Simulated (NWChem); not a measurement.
System: AlH$_{4}$SO$_{2}$Cl; SMILES of its parts S.[Cl][Al]([OH])[OH]

Excerpt of the output:

```
             Northwest Computational Chemistry Package (NWChem) 7.3.0
             --------------------------------------------------------

 C1  symmetry detected

                             Geometry "geometry" -> ""
                             -------------------------

 Output coordinates in angstroms (scale by  1.889725989 to convert to a.u.)

  No.       Tag          Charge          X              Y              Z
 ---- ---------------- ---------- -------------- -------------- --------------
    1 Al                  13.0000     0.55401500    -0.23780322     0.03274545
    2 Cl                  17.0000    -0.94255082    -1.77574845     0.03576757
    3 O                    8.0000     1.16797908     0.32840585     1.54123591
    4 H                    1.0000     1.94747617    -0.10336850     1.91360595
    5 O                    8.0000     1.57291174    -0.15542682    -1.35165242
    6 H                    1.0000     1.41624863    -0.77311828    -2.07719783
    7 S                   16.0000    -0.94096280     1.77317032    -0.22005035
    8 H                    1.0000    -1.43013025     1.72964523     1.03712842
    9 H                    1.0000     0.01585268     2.67144979     0.09686151

 Effective nuclear repulsion energy (a.u.)     353.1891521976

                                 NWChem DFT Module
                                 -----------------

 Summary of "ao basis" -> "ao basis" (spherical)
 ------------------------------------------------------------------------------
       Tag                 Description            Shells   Functions and Types
 ---------------- ------------------------------  ------  ---------------------
 Al                         def2-svp                 8       18   4s3p1d
 Cl                         def2-svp                 8       18   4s3p1d
 O                          def2-svp                 6       14   3s2p1d
 H                          def2-svp                 3        5   2s1p
 S                          def2-svp                 8       18   4s3p1d

            General Information
            -------------------
          SCF calculation type: DFT
          Wavefunction type:  closed shell.
          No. of atoms     :     9
          No. of electrons :    66
           Alpha electrons :    33
            Beta electrons :    33
          Charge           :     0
          Spin multiplicity:     1
          Use of symmetry is: off; symmetry adaption is: off
          Maximum number of iterations: 150
          AO basis - number of functions:   102
                     number of shells:    48
          Convergence on energy requested:  1.00D-06
          Convergence on density requested:  1.00D-05
          Convergence on gradient requested:  5.00D-04

              XC Information
              --------------
                         MN15 Method XC Functional
                     Hartree-Fock (Exact) Exchange  0.440
                          MN15 Exchange Functional  1.000
                        MN15 Correlation Potential  1.000

             Grid Information
             ----------------
          Grid used for XC integration:  medium
          Radial quadrature: Mura-Knowles
          Angular quadrature: Lebedev.
          Tag              B.-S. Rad. Rad. Pts. Rad. Cut. Ang. Pts.
          ---              ---------- --------- --------- ---------
          Al                  1.25       88           9.0       590
          Cl                  1.00       88          11.0       590
          O                   0.60       49          11.0       434
          H                   0.35       45          12.0       434
          S                   1.00       88          11.0       590
          Grid pruning is: on
          Number of quadrature shells:   542
          Spatial weights used:  Erf1

      Superposition of Atomic Density Guess
      -------------------------------------

 Sum of atomic energies:       -1249.84167863

      Non-variational initial energy
      ------------------------------

 Total energy =   -1250.880908
 1-e energy   =   -2432.600458
 2-e energy   =     828.530397
 HOMO         =      -0.366183
 LUMO         =       0.002899

     ---------------------------------------------
      Total Density - Mulliken Population Analysis
     ---------------------------------------------

    Atom       Charge   Shell Charges
 -----------   ------   -------------------------------------------------------
    1 Al  13    11.71   2.00  1.99  0.63  0.03  5.93  0.54  0.31  0.27
    2 Cl  17    17.52   2.00  1.99  1.23  0.72  5.94  2.19  3.44  0.01
    3 O    8     8.91   1.99  1.11  0.65  3.14  2.01  0.00
    4 H    1     0.65   0.52  0.07  0.06
    5 O    8     8.91   1.99  1.11  0.65  3.15  2.01  0.00
    6 H    1     0.65   0.52  0.07  0.06
    7 S   16    16.09   2.00  1.99  1.17  0.62  5.94  1.71  2.63  0.03
    8 H    1     0.78   0.57  0.18  0.03
    9 H    1     0.78   0.57  0.19  0.03

   convergence    iter        energy       DeltaE   RMS-Dens  Diis-err
 ---------------- ----- ----------------- --------- --------- ---------
 d= 0,ls=0.0,diis     1  -1252.7063622654 -1.61D+03  1.44D-02  1.87D+00
 d= 0,ls=0.0,diis     2  -1252.6947383247  1.16D-02  7.97D-03  1.80D+00
 d= 0,ls=0.0,diis     3  -1252.8529680747 -1.58D-01  1.77D-03  1.19D-01
 d= 0,ls=0.0,diis     4  -1252.8637129112 -1.07D-02  4.42D-04  2.27D-03
 d= 0,ls=0.0,diis     5  -1252.8639960388 -2.83D-04  1.05D-04  1.59D-04
  Resetting Diis
 d= 0,ls=0.0,diis     6  -1252.8640120585 -1.60D-05  3.27D-05  2.80D-05
 d= 0,ls=0.0,diis     7  -1252.8640146478 -2.59D-06  1.98D-05  2.38D-06
 d= 0,ls=0.0,diis     8  -1252.8640145489  9.89D-08  1.03D-05  3.86D-06
 d= 0,ls=0.0,diis     9  -1252.8640149170 -3.68D-07  1.85D-06  4.59D-08

         Total DFT energy =    -1252.864014917049
      One electron energy =    -2437.878882881658
           Coulomb energy =      922.705516141182
    Exchange-Corr. energy =      -90.879800374189
 Nuclear repulsion energy =      353.189152197616

 Numeric. integr. density =       66.000003869588

                       DFT Final Molecular Orbital Analysis
                       ------------------------------------

 Vector   31  Occ=2.000000D+00  E=-3.391159D-01
              MO Center=  8.2D-01, -1.2D-01, -6.0D-01, r^2= 3.8D+00
   Bfn.  Coefficient  Atom+Function         Bfn.  Coefficient  Atom+Function
  ----- ------------  ---------------      ----- ------------  ---------------
    60      0.356321  5 O  py                63      0.259047  5 O  py
    61     -0.243724  5 O  pz                59     -0.214500  5 O  px
    42     -0.203654  3 O  pz                86      0.189246  7 S  py
    64     -0.174974  5 O  pz                31     -0.165633  2 Cl pz
    62     -0.162486  5 O  px                30      0.150840  2 Cl py

 Vector   32  Occ=2.000000D+00  E=-3.313155D-01
              MO Center= -6.4D-01, -1.5D+00, -9.3D-02, r^2= 2.5D+00
   Bfn.  Coefficient  Atom+Function         Bfn.  Coefficient  Atom+Function
  ----- ------------  ---------------      ----- ------------  ---------------
    29      0.444276  2 Cl px                30     -0.388263  2 Cl py
    26      0.336867  2 Cl px                27     -0.293069  2 Cl py
    23      0.194310  2 Cl px                24     -0.169304  2 Cl py
    60      0.162745  5 O  py                63      0.125970  5 O  py
    61     -0.114332  5 O  pz                64     -0.082880  5 O  pz

 Vector   33  Occ=2.000000D+00  E=-3.231068D-01
              MO Center= -1.8D-01, -1.0D+00,  2.6D-01, r^2= 3.8D+00
   Bfn.  Coefficient  Atom+Function         Bfn.  Coefficient  Atom+Function
  ----- ------------  ---------------      ----- ------------  ---------------
    31      0.513181  2 Cl pz                28      0.392680  2 Cl pz
    41      0.230371  3 O  py                25      0.225591  2 Cl pz
    59     -0.187829  5 O  px                40      0.184173  3 O  px
    44      0.170283  3 O  py                43      0.145441  3 O  px
    62     -0.141034  5 O  px                42     -0.114119  3 O  pz

 Vector   34  Occ=0.000000D+00  E= 2.236737D-02
              MO Center= -8.4D-01,  1.9D+00,  1.5D-01, r^2= 2.8D+00
   Bfn.  Coefficient  Atom+Function         Bfn.  Coefficient  Atom+Function
  ----- ------------  ---------------      ----- ------------  ---------------
    94      0.805057  8 H  s                 99     -0.717835  9 H  s
    85      0.662241  7 S  px                87     -0.473196  7 S  pz
    86      0.436076  7 S  py                93      0.345078  8 H  s
    98     -0.323966  9 H  s                 82      0.217976  7 S  px
    84     -0.154562  7 S  pz                83      0.143381  7 S  py

[...]

                         DFT ENERGY GRADIENTS

    atom               coordinates                        gradient
                 x          y          z           x          y          z
   1 Al      1.046937  -0.449383   0.061880    0.001481   0.002630  -0.000751
   2 Cl     -1.781163  -3.355678   0.067591   -0.006986  -0.008087   0.000043
   3 O       2.207160   0.620597   2.912514   -0.000198   0.004402   0.005592
   4 H       3.680196  -0.195338   3.616191    0.001925  -0.002334  -0.000869
   5 O       2.972372  -0.293714  -2.554253    0.006934   0.003494  -0.003829
   6 H       2.676322  -1.460982  -3.925335   -0.002028  -0.002411  -0.000407
   7 S      -1.778162   3.350806  -0.415835   -0.001359  -0.001471  -0.003482
   8 H      -2.702554   3.268556   1.959889   -0.002213   0.000445   0.003355
   9 H       0.029957   5.048308   0.183042    0.002443   0.003332   0.000348
```

Level: MN15/def2-SVP. Coordinates come from a B3LYP/6-31G* (spherical d) optimisation.

Problem. Write an input that gives this output.

Solution. This is not unique; one that fits is the input that was run:
```
start job
memory heap 200 mb stack 900 mb global 1100 mb
geometry units angstroms noautoz
  Al     0.596096    -0.144902     0.044318
  Cl    -0.831872    -1.725311    -0.216850
  O      1.062191     0.299127     1.643906
  H      1.825888    -0.139198     2.040570
  O      1.719641     0.099179    -1.236137
  H      1.647601    -0.453470    -2.024738
  S     -0.954176     1.830133    -0.152589
  H     -1.541448     1.654080     1.049823
  H     -0.063597     2.726425     0.323189
end
basis spherical
  * library def2-svp
end
dft
  xc mn15
  iterations 150
  mulliken
end
task dft gradient
```
